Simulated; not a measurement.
A nudged elastic band was laid between two geometries of GaH$_{4}$N (6 atoms, charge 0, multiplicity 1).

These are results of RKS B3LYP-D4/def2-SVP, not measurements.

```json
{
 "movable images": "7",
 "climbing image": "yes",
 "spring": "5.0 eV/Å²",
 "optimiser": "quadratic models (default)",
 "start path": "through a guess of the saddle point",
 "force threshold": "0.05 eV/Å",
 "iteration limit": "60",
 "end points": "relaxed"
}
```

Initial state:

```xyz
6
Properties=species:S:1:pos:R:3
Ga 0.252 0.000 0.146
H 0.226 -0.600 1.591
H 1.491 0.600 -0.600
N -1.323 0.000 -0.764
H -2.198 -0.359 -0.395
H -1.441 0.360 -1.706
```

Final state:

```xyz
6
Properties=species:S:1:pos:R:3
Ga -1.239 -2.164 -0.866
H 0.850 0.728 0.420
H 1.433 1.110 0.732
N -1.299 -0.286 -0.692
H -1.718 0.225 0.086
H -1.020 0.385 -1.409
```

(1) What changes between the two ends?

(2) Give the energies along the band, and the barrier.

(3) What is the geometry of the highest image?

Answers

(1) Bonds broken: Ga1–H2, Ga1–H3. Bonds formed: H2–H3. GaH4N becomes GaH2N + H2.

(2) The forces met the threshold. The highest image is number 2 of 0 to 8, 2.89 eV above the first end and 2.42 eV above the last; the last end lies 0.47 eV above the first. Beside the main top the profile has a ripple of under 15 meV (maxima at images 2, 6), which may be a very shallow well or noise. Neighbouring images differ by up to 2.3 eV, so the band resolves the path poorly. A vibrational analysis at the climbing image gives one clearly imaginary mode, 1334i cm⁻¹: a first-order saddle point. The orbitals stay closed-shell, which can raise the energy where a bond breaks towards radicals; this wasn't checked here.

```
image  path coordinate (Å)  energy (eV)  Ga1–H2 (Å)  Ga1–H3 (Å)  H2–H3 (Å)
    0                 0.00         0.00        1.57        1.57       2.80
    1                 0.84         0.65        1.57        1.52       2.29
    2                 1.69         2.89        1.91        1.53       1.45
    3                 2.75         0.59        2.80        2.47       0.77
    4                 3.82         0.53        3.75        3.19       0.76
    5                 4.89         0.53        3.72        3.67       0.76
    6                 5.96         0.54        3.66        3.90       0.76
    7                 7.02         0.50        3.50        4.07       0.76
    8                 8.08         0.47        3.79        4.52       0.76
```

(3) 
```xyz
6
Properties=species:S:1:pos:R:3
Ga 0.371 0.200 -0.605
H 0.402 -0.233 1.251
H 1.525 0.129 0.404
N -1.401 0.005 -0.863
H -2.065 -0.260 -0.146
H -1.826 0.158 -1.770
```

The run took 7.7 min on 1 thread of Arm Neoverse V2 (shared host), peak memory 0.12 GiB.
